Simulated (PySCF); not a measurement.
Input for PySCF:
```python
from pyscf import gto, scf, dft

mol = gto.Mole()
mol.atom = '''
    Cl   -0.73927498   -1.61454827   -1.82718074
    Ge   -0.19848263   -0.16397815    0.08629560
    Cl    2.05412351   -0.43159502    0.15916763
    Cl   -0.31402701    1.86919085   -0.91572080
    Cl   -0.62720716    0.48561719    2.42129515
'''
mol.basis = '6-31g*'
mol.charge = -1
mol.spin = 1
mol.verbose = 4
mol.build()

mf = dft.UKS(mol)
mf.xc = 'pbe0'
mf = mf.density_fit(auxbasis='def2-universal-jkfit')
mf.kernel()
```

Task: What does this run give for the Mulliken (on the basis functions themselves) charges in atom order, total energy, nuclear repulsion energy, number of basis functions, <S^2>, HOMO energy?

Result: 
| Property | Result |
|---|---|
| Mulliken (on the basis functions themselves) charges in atom order | Cl1 -0.44, Ge2 0.52, Cl3 -0.32, Cl4 -0.32, Cl5 -0.44 |
| total energy | -3916.815577 Ha |
| nuclear repulsion energy | 732.6024 Eh |
| number of basis functions | 104 |
| <S^2> | 0.755 |
| HOMO energy | -2.25 eV |

These values belong to the state on which the SCF converged, which isn't shown to be the lowest.
